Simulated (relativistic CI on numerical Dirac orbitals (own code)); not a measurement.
**Ds CVII: computed level list**

Method of calculation: Dirac-Coulomb-Breit CI, separate exchange-only KLI orbitals for each configuration, model QED, unscaled Slater integrals (own radial code, finite nucleus).

Configurations in the expansion (outside the closed core 1s2): 2s2, 2s.2p, 2p2, 2p.3s, 2p.3p, 2s.3s, 2s.3p, 2s.3d, 2s.4s, 2s.4p, 2s.4d, 2s.4f, 3s2, 3s.3p, 3p2. Levels of other configurations are missing.

```tsv
No.	Configuration	Term	J	E (eV)	%	Lifetime (s)	jj configuration (%)
1	2s2	1S	0	0.0	98		closed (98)
2	2s.2p	3P°	0	305.1	100		2s 2p1/2 (100)
3	2s.2p	3P°	1	344.3	68	1.30e-10	2s 2p1/2 (100)
4	2p2	3P	0	871.9	66	6.85e-12	2p1/2^2 (98)
5	2s.2p	3P°	2	10737.4	100	2.17e-13	2s 2p3/2 (100)
6	2s.2p	1P°	1	10901.9	68	9.91e-16	2s 2p3/2 (100)
7	2p2	3P	1	11202.0	100	1.31e-15	2p1/2 2p3/2 (100)
8	2p2	1D	2	11211.3	66	1.35e-15	2p1/2 2p3/2 (100)
9	2p2	3P	2	21690.3	66	6.67e-16	2p3/2^2 (100)
10	2p2	1S	0	21811.9	67	6.38e-16	2p3/2^2 (100)
11	2s.3s	3S	1	30035.5	100	3.69e-16	2s 3s (100)
12	2s.3s	1S	0	30114.9	99	4.40e-16	2s 3s (99)
13	2s.3p	3P°	1	30166.7	66	2.78e-16	2s 3p1/2 (98)
14	2s.3p	3P°	0	30177.2	100	2.71e-14	2s 3p1/2 (100)
15	2p.3s	3P°	0	30400.9	100	4.70e-16	2p1/2 3s (100)
16	2p.3s	3P°	1	30403.8	66	4.02e-16	2p1/2 3s (98)
17	2p.3p	3D	1	30456.2	74	1.81e-16	2p1/2 3p1/2 (100)
18	2p.3p	3P	0	30590.3	66	1.74e-16	2p1/2 3p1/2 (99)
19	2s.3p	3P°	2	33274.3	100	5.96e-15	2s 3p3/2 (100)
20	2s.3p	1P°	1	33289.0	67	4.61e-16	2s 3p3/2 (100)
21	2s.3d	3D	1	33322.6	100	9.47e-17	2s 3d3/2 (100)
22	2s.3d	3D	2	33323.3	62	8.98e-17	2s 3d3/2 (100)
23	2p.3p	3D	2	33610.3	50	7.40e-16	2p1/2 3p3/2 (100)
24	2p.3p	3P	1	33613.9	50	6.32e-16	2p1/2 3p3/2 (100)
25	2s.3d	3D	3	33976.0	100	1.19e-16	2s 3d5/2 (100)
26	2s.3d	1D	2	34001.4	62	1.16e-16	2s 3d5/2 (100)
27	2s.4s	3S	1	40012.7	100	5.82e-16	2s 4s (100)
28	2s.4s	1S	0	40041.0	100	6.20e-16	2s 4s (100)
29	2s.4p	3P°	1	40062.5	67	4.33e-16	2s 4p1/2 (100)
30	2s.4p	3P°	0	40065.7	100	1.13e-15	2s 4p1/2 (100)
31	2p.3s	3P°	2	40937.2	100	4.28e-16	2p3/2 3s (100)
32	2p.3s	1P°	1	40953.3	66	2.68e-16	2p3/2 3s (100)
33	2p.3p	3D	2	41042.2	49	1.61e-16	2p3/2 3p1/2 (100)
34	2p.3p	3P	1	41045.6	50	1.63e-16	2p3/2 3p1/2 (100)
35	2s.4p	3P°	2	41343.8	100	4.02e-15	2s 4p3/2 (100)
36	2s.4p	1P°	1	41350.4	66	7.11e-16	2s 4p3/2 (100)
37	2s.4d	3D	1	41362.3	100	2.11e-16	2s 4d3/2 (100)
38	2s.4d	3D	2	41363.2	62	2.11e-16	2s 4d3/2 (100)
39	2s.4d	3D	3	41642.3	100	2.70e-16	2s 4d5/2 (100)
40	2s.4d	1D	2	41651.9	62	2.62e-16	2s 4d5/2 (100)
41	2s.4f	3F°	3	41652.2	57	4.91e-16	2s 4f5/2 (100)
42	2s.4f	3F°	2	41654.3	100	4.90e-16	2s 4f5/2 (100)
43	2s.4f	3F°	4	41782.3	100	5.29e-16	2s 4f7/2 (100)
44	2s.4f	1F°	3	41784.9	57	5.30e-16	2s 4f7/2 (100)
45	2p.3p	3D	3	44127.1	100	4.17e-16	2p3/2 3p3/2 (100)
```

Energies count from the lowest computed level; ° marks odd parity; lifetimes are radiative, by E1, M1, E2, M2 decay to levels of this space only; some are left blank where a channel outside the calculation adds to the decay or the decay crosses a small, uncertain gap. Filled j subshells are mostly left out of the jj labels.

The mean weight of the leading LS term, summed over parents, in these 45 levels is 80 %, and that of the leading jj configuration (from the same eigenvectors) 100 %, so jj coupling describes them better and the LS labels are nominal.

At this charge energies of transitions that change n are usually good to better than 1 %, and those within a shell (Δn = 0) to a few per cent.

LS names give the leading component of a level, which can be under half, so a name can repeat, a term be missing and a line seem to break the LS rules.

The run behind this took 0.45 s (wall time) on one thread (processor not recorded).
